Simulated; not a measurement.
A made-up structure of C2H2ClSi (charge -1), closed shell:

Cl1  (-1.159, -0.978, -1.590)
Si2  (0.067, 0.250, -0.488)
C3  (-0.719, 1.018, 0.817)
C4  (0.111, -0.190, 0.893)
H5  (1.295, 0.749, -1.210)
H6  (0.406, -0.849, 1.578)
(Å)

It is relaxed with PBE-D4/def2-SVPD and then PBE0-D4/def2-TZVPD. Atoms count as bonded within 1.22 times the sum of their covalent radii (H–H: 0.88 Å). The end point is not checked to be a true minimum.

Problem. Does its bonding change? (Judge from chemistry; the calculation decides.)

Solution. By the calculation: No: no bond forms or breaks.

Where it ends: The first stage lowers the energy by 3.42 eV in 8 steps. It ends as C₂H₂ClSi ([Cl][SiH]1[C][CH]1), total charge -1:
```tsv
atom	x (Å)	y (Å)	z (Å)
Cl1	-1.1177	-0.9022	-1.9842
Si2	0.0484	0.2332	-0.6007
C3	-0.6452	0.9411	0.9831
C4	0.1268	-0.1780	1.1040
H5	1.1687	0.6947	-1.4621
H6	0.4191	-0.7887	1.9599
```

Labels in which every atom is bracketed show which atoms are joined, not bond orders.

For scale, one of the runs: PBE0-D4/def2-TZVPD relaxation, 181 basis functions, launched by `dft run in.yaml --threads 2 --pin off --events-out ev --progress --plain --max-ram 4352MiB`. The run took about 60 s on 2 CPU threads of an Intel Xeon Platinum 8175M (shared host).
